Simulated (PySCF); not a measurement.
Ti(OCF3)4, C4F12O4Ti (singlet state).
Structure used (PBE0-D3(BJ)/def2-SVP), in Å, numbered top down from 1:
```
atom  x, y, z in Å
Ti1    0.0083    0.0201    0.0583
O2     0.7362   -0.2901    1.6561
C3     1.5050   -1.0483    2.4536
F4     2.6318   -0.4178    2.7438
F5     0.8689   -1.3204    3.5806
F6     1.8084   -2.1964    1.8537
O7     1.2157   -0.3191   -1.2002
C8     1.6283   -0.6171   -2.4431
F9     0.6708   -0.3525   -3.3254
F10    2.6965    0.0973   -2.7537
F11    1.9364   -1.9014   -2.5318
O12   -0.5096    1.7154   -0.0277
C13   -0.4777    3.0487    0.1308
F14    0.7290    3.4395    0.5209
F15   -0.7668    3.6537   -1.0096
F16   -1.3576    3.4245    1.0442
O17   -1.3949   -1.0444   -0.1842
C18   -2.6941   -1.3828   -0.1374
F19   -3.3077   -1.0230   -1.2549
F20   -2.8211   -2.6896    0.0134
F21   -3.2924   -0.7801    0.8830
```

Computed with PySCF 2.14.0, PBE0-D3(BJ)/def2-SVP geometry optimisation, gas phase.

Problem. Which atoms are bound to Ti1, and at what distances?

Solution. 4 atoms: O12 1.775 Å, O7 1.777 Å, O17 1.778 Å, O2 1.783 Å. The nearest atom not counted as bound is C3, at 3.02 Å.

Problem. List the angles at Ti1.

Solution. 
| angle | degrees | distance of the outer atoms (Å) |
| --- | --- | --- |
| O7–Ti1–O12 | 110.3 | 2.91 |
| O2–Ti1–O17 | 109.9 | 2.92 |
| O12–Ti1–O17 | 109.6 | 2.90 |
| O2–Ti1–O12 | 109.2 | 2.90 |
| O7–Ti1–O17 | 109.0 | 2.89 |
| O2–Ti1–O7 | 108.9 | 2.90 |

Problem. What is the shape at Ti1?

Solution. Tetrahedral: angles from 108.9° to 110.3°; τ4 = (360° − α − β)/141° = 0.99 with α and β the two widest (0 for a square, 1 for a tetrahedron).

Problem. What are the other bond lengths?

Solution. O2–C3 and 3 like bonds 1.343 Å; C3–F4 and 11 like bonds 1.325 Å.

Problem. Give some angles away from the centre.

Solution. Ti1–O2–C3 149.8°, O2–C3–F4 110.4°, F4–C3–F5 108.7°, F4–C3–F6 108.4°, Ti1–O7–C8 155.0°, Ti1–O12–C13 159.3°.

Point group: near C2, missed by 0.24 Å at most; the miss may be what the optimiser left on a soft mode. Charge 0, singlet. PBE0-D3(BJ)/def2-SVP frequencies: not computed here.

Run time: the PBE0-D3(BJ)/def2-SVP geometry optimisation behind this (21 atoms in its input) took 26 min (wall time) on 2 threads of AMD EPYC 7B13, with a peak memory of 3.5 GiB. The host was shared with other jobs, which can slow a run.
